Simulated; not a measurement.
Reactions of `C[SiH](N)[SiH2]O`.

Isolated molecules relaxed with PBE0-D4/def2-TZVP; ΔE leaves out vibrations. CCSD(T)/CBS is the MP2 limit (def2-TZVPP, def2-QZVPP) plus CCSD(T) − MP2 in def2-TZVPP, frozen cores. This one scheme is used for every species. Functionals use def2-TZVPP. Elements past krypton have def2 core potentials. For Ge, Se, Te outer-core shells are correlated without core-valence functions, which leaves a few kJ/mol of doubt a bond. Scalar relativity is left out up to krypton. Each species was taken in one conformer, which may not be the lowest.

```
                                                                           reaction  PBE0-D4 (kcal/mol)  PBE-D4 (kcal/mol)  ωB97X-V (kcal/mol)  r2SCAN-D4 (kcal/mol)
`C[SiH](N)[SiH2]O` + `[AlH2][CH2]C[TeH]` → `C[SiH](N)[CH2][AlH2]` + `O[SiH2]C[TeH]`               -20.9              -19.1               -22.1                 -22.7
                                       `C[SiH](N)[SiH2]O` → `C[SiH](N)O` + `[SiH2]`                52.2               51.7                50.0                  52.7
                               `C[SiH](N)[SiH2]O` + HCl → `C[SiH](N)Cl` + `O[SiH3]`               -28.7              -26.7               -31.1                 -30.9
                                `C[SiH](N)[SiH2]O` + H–F → `N[SiH](F)[SiH2]O` + CH₄               -35.0              -34.7               -37.8                 -38.0
                        `C[SiH](N)[SiH2]O` + `C[SeH]` → `C[Se][SiH2]O` + `C[SiH2]N`               -16.4              -15.1               -17.4                 -17.6
                                             `C[SiH](N)[SiH2]O` → `C[SiH2]O[SiH2]N`               -30.2              -27.6               -33.9                 -33.2
    `C[SiH](N)[SiH2]O` + `B[SiH2]O[SiH2]F` → `O[SiH2]O[SiH2]F` + `B[SiH2][SiH](C)N`               -11.2              -11.5                -9.6                 -12.2
              `C[SiH](N)[SiH2]O` + `COC[SiH2]O` → `O[SiH2]C[SiH2]O` + `CO[SiH](C)N`               -55.9              -52.4               -58.0                 -58.6
                `C[SiH](N)[SiH2]O` + `C[O][GeH3]` → `O[SiH2][GeH3]` + `CO[SiH](C)N`               -26.1              -24.3               -26.3                 -26.9
                                            `C[SiH](N)[SiH2]O` → `C[SiH2][SiH](N)O`                -5.1               -4.8                -5.3                  -5.1
```

(1) Give the CCSD(T)/CBS values in the same order. (Best estimate.)

Largest T1 diagnostic: 0.014, for `[SiH2]`.

Results:

(1) The program gave: -23.7, 46.7, -31.5, -36.6, -19.1, -34.9, -11.1, -60.6, -27.8, -5.5 kcal/mol.

Wall-clock times of runs on species here (2 to 15 atoms): CCSD(T)/def2-QZVPP single point (4 runs), 0.75 to 4.8 s each on 2 threads; r2SCAN-D4/def2-TZVPP single point (25 runs), 0.5 to 9.1 s each on 2 to 4 threads, plus one NVIDIA H100 GPU for 2 of the runs; MP2/def2-QZVPP single point (21 runs), 3.8 to 49 s each on 2 to 4 threads, plus one NVIDIA H100 GPU for 2 of the runs; CCSD(T)/def2-TZVPP single point (25 runs), 0.25 s to 19 min each on 2 to 4 threads, plus one NVIDIA H100 GPU for 3 of the runs. They ran on various AMD EPYC, Arm Neoverse and Intel Xeon processors (where recorded). Some hosts and some GPUs were shared, so the times are rough. The program was a development build.
